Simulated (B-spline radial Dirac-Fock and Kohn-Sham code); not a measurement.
Compton profile of Sg⁹⁸⁺

System: the Sg⁹⁸⁺ ion, [He] 2s2 2p4 (predicted ground configuration).

Input file task.json (cfg lists n, l and occupation; rrms is the nuclear radius in fm):

```json
{"items": [{
  "Z": 106,
  "q": 98,
  "cfg": [[1, 0, 2], [2, 0, 2], [2, 1, 4]],
  "A": 269,
  "rrms": 5.9666,
  "do": ["scatter"],
  "s": [0.0, 0.09, 0.11, 0.14, 0.17, 0.21, 0.25, 0.31, 0.38, 0.47, 0.57, 0.7, 0.85, 1.04, 1.27, 1.56, 1.9, 2.33, 2.85, 3.48, 4.26, 5.21, 6.37],
  "pz": [0, 0.1, 0.2, 0.3, 0.4, 0.5, 0.6, 0.8, 1.0, 1.2, 1.4, 1.6, 1.8, 2.0, 2.5, 3.0, 4.0, 5.0, 7.0, 10.0, 15.0, 20.0, 30.0, 40.0, 60.0, 100.0],
  "hv_scatter": [1000, 5000, 10000, 17479.3, 30000, 100000, 500000, 1000000]
}]}
```

Command: `python xray_run.py task.json out`

These are calculated numbers from an atomic code on a B-spline grid; the model is the impulse approximation on Dirac-Fock orbitals of the configuration average with a finite nucleus. pz is in atomic units of momentum; subshell profiles are per electron, for a selection of subshells; open shells are spread over both j values by their weights.

```
 pz   J total   J 2s1/2   J 2p1/2   J 2p3/2
  0   0.09921    0.0207   0.00971    0.0125
1.6   0.09901    0.0206   0.00971    0.0125
1.8   0.09896    0.0206   0.00971    0.0125
  2   0.09890    0.0206   0.00971    0.0125
2.5   0.09872    0.0205   0.00971    0.0125
  3   0.09851    0.0204   0.00971    0.0125
  4   0.09797    0.0201   0.00971    0.0125
  5   0.09728    0.0198   0.00971    0.0125
  7   0.09546    0.0189   0.00970    0.0124
 10   0.09170    0.0173   0.00966    0.0123
 15   0.08314    0.0138   0.00948    0.0119
 20   0.07271    0.0102   0.00909    0.0110
 30   0.05111   0.00457   0.00765   0.00818
 40   0.03399   0.00173   0.00578   0.00522
 60   0.01589  0.000514   0.00274   0.00170
100  0.005423  0.000415  0.000570  0.000180
```

J(0) = 0.09921. The 2s1/2 subshell gives the largest part, 42 %.

Mean momentum ⟨p⟩ by subshell (a.u.): 1s1/2 152, 2s1/2 54.9, 2p1/2 69.9, 2p3/2 50.4.
